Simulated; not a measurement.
C₂₄H₈ClCrN₁₆⁻, that is CrCl tetrapyrazinoporphyrazine with one electron more. Charge -1, multiplicity 3. Geometry r2SCAN-D4/def2-SVP, that of the neutral quartet; atoms count from 1.

Cartesian coordinates in Å:
```
C 4.439 -0.824 4.584
C 4.828 -1.931 3.790
N 4.215 -2.267 2.654
C 3.207 -1.454 2.339
C 2.821 -0.353 3.128
N 3.426 -0.017 4.268
C 1.689 0.276 2.453
N 1.067 1.344 2.908
C 0.039 1.905 2.306
N -0.569 1.516 1.129
C -1.610 2.376 0.842
N -2.424 2.342 -0.192
C -2.362 1.435 -1.144
N -1.471 0.386 -1.258
C -1.744 -0.327 -2.408
N -1.115 -1.389 -2.868
C -0.091 -1.953 -2.263
N 0.513 -1.569 -1.083
C 1.558 -2.425 -0.799
N 2.376 -2.388 0.232
C 2.308 -1.486 1.189
N 1.415 -0.440 1.304
C 1.627 -3.433 -1.853
N 2.464 -4.461 -1.995
C 2.234 -5.180 -3.094
C 1.199 -4.884 -4.014
N 0.360 -3.859 -3.865
C 0.597 -3.138 -2.768
C -2.888 0.290 -3.073
N -3.506 -0.057 -4.202
C -4.523 0.745 -4.515
C -4.912 1.852 -3.721
N -4.295 2.192 -2.589
C -3.274 1.391 -2.284
C -1.688 3.376 1.903
N -2.535 4.394 2.054
C -2.307 5.112 3.154
C -1.271 4.816 4.073
N -0.430 3.792 3.922
C -0.658 3.081 2.818
H 4.984 -0.602 5.510
H 5.670 -2.558 4.107
H 2.891 -6.040 -3.274
H 1.062 -5.517 -4.899
H -5.074 0.518 -5.436
H -5.760 2.473 -4.033
H -2.967 5.968 3.337
H -1.137 5.445 4.962
Cr 0.127 0.120 -0.105
Cl 1.497 1.409 -1.232
```

Single mean-field runs in def2-SVP are fitted with def2-universal-jkfit. The charge -1 triplet is spin-contaminated (final ⟨S²⟩ up to 2.95, 2.00 for a pure state).

Estimate the Mulliken populations of the heavy atoms from the PBE0/def2-SVP orbitals of the program.


| atom | charge (e) | spin (α − β) | d electrons |
| --- | --- | --- | --- |
| C1 | 0.03 | 0.04 | – |
| C2 | 0.02 | -0.06 | – |
| N3 | -0.09 | 0.03 | – |
| C4 | -0.04 | -0.05 | – |
| C5 | -0.02 | 0.03 | – |
| N6 | -0.10 | -0.04 | – |
| C7 | 0.14 | -0.14 | – |
| N8 | -0.06 | 0.06 | – |
| C9 | 0.14 | -0.14 | – |
| N10 | -0.46 | -0.10 | – |
| C11 | 0.18 | 0.07 | – |
| N12 | -0.10 | -0.14 | – |
| C13 | 0.18 | 0.07 | – |
| N14 | -0.46 | -0.10 | – |
| C15 | 0.14 | -0.14 | – |
| N16 | -0.06 | 0.06 | – |
| C17 | 0.14 | -0.15 | – |
| N18 | -0.46 | -0.10 | – |
| C19 | 0.18 | 0.07 | – |
| N20 | -0.10 | -0.14 | – |
| C21 | 0.18 | 0.07 | – |
| N22 | -0.46 | -0.10 | – |
| C23 | -0.04 | -0.05 | – |
| N24 | -0.09 | 0.03 | – |
| C25 | 0.02 | -0.06 | – |
| C26 | 0.03 | 0.04 | – |
| N27 | -0.10 | -0.04 | – |
| C28 | -0.02 | 0.03 | – |
| C29 | -0.02 | 0.03 | – |
| N30 | -0.10 | -0.04 | – |
| C31 | 0.03 | 0.04 | – |
| C32 | 0.02 | -0.06 | – |
| N33 | -0.09 | 0.03 | – |
| C34 | -0.04 | -0.05 | – |
| C35 | -0.04 | -0.05 | – |
| N36 | -0.09 | 0.03 | – |
| C37 | 0.02 | -0.06 | – |
| C38 | 0.03 | 0.04 | – |
| N39 | -0.10 | -0.04 | – |
| C40 | -0.02 | 0.03 | – |
| Cr49 | 0.78 | 3.08 | 4.40 |
| Cl50 | -0.27 | -0.03 | – |
Mulliken values depend strongly on the basis.

Where does the spin sit?

Summed by element: C -0.49, N -0.57, H 0.00, Cr 3.08, Cl -0.03, of 2 unpaired in all. Largest on single atoms: Cr49 3.08, C17 -0.15, C9 -0.14.

And the Mayer bond orders between heavy atoms (over 0.3, the first 40 of 53)?

N10–Cr49 0.57 (1.99 Å); N14–Cr49 0.57 (1.99 Å); N18–Cr49 0.57 (1.99 Å); N22–Cr49 0.57 (1.99 Å); Cr49–Cl50 1.09 (2.19 Å); C1–C2 1.30 (1.42 Å); C1–N6 1.55 (1.33 Å); C2–N3 1.54 (1.33 Å); N3–C4 1.53 (1.33 Å); C4–C5 1.27 (1.41 Å); C4–C21 1.05 (1.46 Å); C5–N6 1.51 (1.33 Å); C5–C7 1.08 (1.46 Å); C7–N8 1.56 (1.32 Å); C7–N22 1.15 (1.38 Å); N8–C9 1.56 (1.32 Å); C9–N10 1.15 (1.38 Å); C9–C40 1.08 (1.46 Å); N10–C11 1.23 (1.38 Å); C11–N12 1.54 (1.32 Å); C11–C35 1.05 (1.46 Å); N12–C13 1.55 (1.32 Å); C13–N14 1.23 (1.38 Å); C13–C34 1.05 (1.46 Å); N14–C15 1.15 (1.38 Å); C15–N16 1.56 (1.32 Å); C15–C29 1.08 (1.46 Å); N16–C17 1.56 (1.32 Å); C17–N18 1.15 (1.38 Å); C17–C28 1.08 (1.46 Å); N18–C19 1.23 (1.38 Å); C19–N20 1.54 (1.32 Å); C19–C23 1.05 (1.46 Å); N20–C21 1.54 (1.32 Å); C21–N22 1.23 (1.38 Å); C23–N24 1.53 (1.33 Å); C23–C28 1.27 (1.41 Å); N24–C25 1.54 (1.33 Å); C25–C26 1.30 (1.42 Å); C26–N27 1.55 (1.33 Å).
